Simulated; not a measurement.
All-electron atom: Pu IV in [Rn] 5f5.

All-electron calculation, Dirac Kohn-Sham, PBE, spin-unpolarised, spherical densities, point nucleus; open shells are shared between the two j in proportion to 2j + 1. Program: a radial shooting solver on a logarithmic mesh with Libxc functionals.

Energy parts (eV):
part                       energy
total                  -807921.43
kinetic                1004080.19
electron-nucleus      -2096430.46
Hartree                 297970.86
exchange-correlation    -13542.02

Orbitals (lengths in bohr, moments of r in powers of bohr; <r^-3> diverges for s and p1/2; r(90%) holds 90 % of the orbital's charge):
1s1/2: occ. 2; eigenvalue (eV) -122130.4; <r^4> 1.739e-07; r(90%) 0.0245; <r> 0.01320; small-component weight 1.34e-01
2s1/2: occ. 2; eigenvalue (eV) -23015.78; <r^4> 0.00002336; r(90%) 0.0866; <r> 0.05462; small-component weight 3.18e-02
2p1/2: occ. 2; eigenvalue (eV) -22201.49; <r^4> 0.00001330; r(90%) 0.0749; <r> 0.04412; small-component weight 3.19e-02
2p3/2: occ. 4; eigenvalue (eV) -17936.45; <r^-3> 38220; <r^4> 0.00002606; r(90%) 0.0889; <r> 0.05464; small-component weight 2.67e-02
3s1/2: occ. 2; eigenvalue (eV) -5869.088; <r^4> 0.0008303; r(90%) 0.210; <r> 0.1424; small-component weight 1.09e-02
3p1/2: occ. 2; eigenvalue (eV) -5500.535; <r^4> 0.0007024; r(90%) 0.202; <r> 0.1336; small-component weight 1.09e-02
3p3/2: occ. 4; eigenvalue (eV) -4512.118; <r^-3> 9568; <r^4> 0.001146; r(90%) 0.229; <r> 0.1525; small-component weight 9.36e-03
3d3/2: occ. 4; eigenvalue (eV) -3936.672; <r^-3> 1707; <r^4> 0.0007213; r(90%) 0.204; <r> 0.1313; small-component weight 9.26e-03
3d5/2: occ. 6; eigenvalue (eV) -3738.745; <r^-3> 1297; <r^4> 0.0008287; r(90%) 0.211; <r> 0.1369; small-component weight 8.88e-03
4s1/2: occ. 2; eigenvalue (eV) -1533.428; <r^4> 0.01667; r(90%) 0.442; <r> 0.3089; small-component weight 4.00e-03
4p1/2: occ. 2; eigenvalue (eV) -1366.605; <r^4> 0.01691; r(90%) 0.445; <r> 0.3069; small-component weight 3.90e-03
4p3/2: occ. 4; eigenvalue (eV) -1106.101; <r^-3> 2555; <r^4> 0.02630; r(90%) 0.497; <r> 0.3440; small-component weight 3.31e-03
4d3/2: occ. 4; eigenvalue (eV) -842.9515; <r^-3> 429.4; <r^4> 0.02725; r(90%) 0.503; <r> 0.3398; small-component weight 3.10e-03
4d5/2: occ. 6; eigenvalue (eV) -795.4146; <r^-3> 317.3; <r^4> 0.03075; r(90%) 0.518; <r> 0.3508; small-component weight 2.96e-03
4f5/2: occ. 6; eigenvalue (eV) -449.2473; <r^-3> 79.38; <r^4> 0.03158; r(90%) 0.523; <r> 0.3379; small-component weight 2.62e-03
4f7/2: occ. 8; eigenvalue (eV) -436.6272; <r^-3> 74.08; <r^4> 0.03347; r(90%) 0.530; <r> 0.3433; small-component weight 2.56e-03
5s1/2: occ. 2; eigenvalue (eV) -363.4042; <r^4> 0.2929; r(90%) 0.902; <r> 0.6396; small-component weight 1.31e-03
5p1/2: occ. 2; eigenvalue (eV) -297.6779; <r^4> 0.3490; r(90%) 0.944; <r> 0.6638; small-component weight 1.22e-03
5p3/2: occ. 4; eigenvalue (eV) -234.3812; <r^-3> 618.2; <r^4> 0.5480; r(90%) 1.06; <r> 0.7430; small-component weight 1.01e-03
5d3/2: occ. 4; eigenvalue (eV) -138.5389; <r^-3> 86.81; <r^4> 0.9070; r(90%) 1.20; <r> 0.8265; small-component weight 8.11e-04
5d5/2: occ. 6; eigenvalue (eV) -129.1064; <r^-3> 63.17; <r^4> 1.037; r(90%) 1.24; <r> 0.8543; small-component weight 7.66e-04
6s1/2: occ. 2; eigenvalue (eV) -75.0051; <r^4> 6.846; r(90%) 1.99; <r> 1.402; small-component weight 3.24e-04
6p1/2: occ. 2; eigenvalue (eV) -55.6638; <r^4> 10.75; r(90%) 2.23; <r> 1.555; small-component weight 2.61e-04
6p3/2: occ. 4; eigenvalue (eV) -45.0350; <r^-3> 99.96; <r^4> 18.27; r(90%) 2.55; <r> 1.776; small-component weight 2.00e-04
5f5/2: occ. 2.14286; eigenvalue (eV) -28.7577; <r^-3> 7.552; <r^4> 7.884; r(90%) 2.04; <r> 1.280; small-component weight 3.68e-04
5f7/2: occ. 2.85714; eigenvalue (eV) -27.6208; <r^-3> 6.863; <r^4> 8.816; r(90%) 2.10; <r> 1.313; small-component weight 3.52e-04

The highest occupied level is 5f7/2 at -27.621 eV. For comparison, the ionisation energy in NIST's Atomic Spectra Database is 35.0 eV (semi-empirical). In exact Kohn-Sham theory the highest level is minus the ionisation energy, but local and semilocal functionals leave it too shallow, through self-interaction and a potential that decays too fast; potentials with the right tail come closer. The density falls to 0.001 e/bohr^3 at r = 3.54 bohr. Summed over all electrons, <r^2> = 51.30 bohr^2, which gives a Langevin (diamagnetic) susceptibility term of -40.6 x 10^-6 cm^3/mol.

Beside tabulated values, note that spin-unpolarised runs miss the spin-polarisation part of the exchange energy of open shells.

Timing: the calculation behind this took 0.28 s of wall time on one thread (processor not recorded).
